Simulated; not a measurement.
Program: an electronic-structure code.

Input:

```yaml
crystal:
  periodic: [false, false, false]
  atoms:
    - { symbol: Si, position_ang: [-1.676253, 1.102442, 0.601732] }
    - { symbol: Si, position_ang: [0.538234, 0.30123, 0.89782] }
    - { symbol: C, position_ang: [0.891773, -1.230184, -0.191109] }
    - { symbol: C, position_ang: [1.14916, -1.251065, -1.506312] }
    - { symbol: Cl, position_ang: [1.20177, 0.255553, -2.539038] }
    - { symbol: H, position_ang: [-1.936042, 2.265791, 1.538308] }
    - { symbol: H, position_ang: [-1.907119, 1.565057, -0.819495] }
    - { symbol: H, position_ang: [-2.67663, 0.009361, 0.918958] }
    - { symbol: H, position_ang: [0.721388, -0.132947, 2.339093] }
    - { symbol: H, position_ang: [1.535453, 1.40113, 0.60263] }
    - { symbol: H, position_ang: [0.880467, -2.209364, 0.3073] }
    - { symbol: H, position_ang: [1.354697, -2.132404, -2.115888] }
basis:
  gaussian: { orbitals: "6-31G" }
hamiltonian:
  xc: pbe
neb:
  order_check: false
  images: 0
  f_tol: 0.05
  max_iterations: 8
  initial_path: idpp
  final_atoms:
    - { symbol: Si, position_ang: [-1.85852669, 1.04052662, 0.96271444] }
    - { symbol: Si, position_ang: [0.39439706, 0.53131129, 0.43755501] }
    - { symbol: C, position_ang: [0.46578361, -0.92897252, -0.80180966] }
    - { symbol: C, position_ang: [1.57469859, -1.48547602, -1.30899941] }
    - { symbol: Cl, position_ang: [3.25793108, -0.91947419, -0.88457739] }
    - { symbol: H, position_ang: [-1.92726212, 2.20685245, 1.92636095] }
    - { symbol: H, position_ang: [-2.63504776, 1.41043453, -0.28568366] }
    - { symbol: H, position_ang: [-2.54827637, -0.14671083, 1.60538569] }
    - { symbol: H, position_ang: [1.14604606, 0.17054949, 1.70354592] }
    - { symbol: H, position_ang: [1.06844576, 1.74907424, -0.16253531] }
    - { symbol: H, position_ang: [-0.48282756, -1.36694253, -1.1427276] }
    - { symbol: H, position_ang: [1.62153634, -2.31657252, -2.01522998] }
```

Run as:

```bash
$ dft run input.yaml --threads 1 --pin off --max-ram 2048MiB --backend cpu --events-out ev --progress --plain --runs-dir out
```

Problem. What does the program answer?

Solution. The program refused the input.

```
Error: invalid value for `neb.images`: must be ≥ 1; got 0
```

The PBE/6-31G path search behind this (12 atoms in its input) lasted 0.05 s of wall time on one thread of Intel Xeon Platinum 8488C (Sapphire Rapids). The host was shared, so the time is rough. The program was a development build.
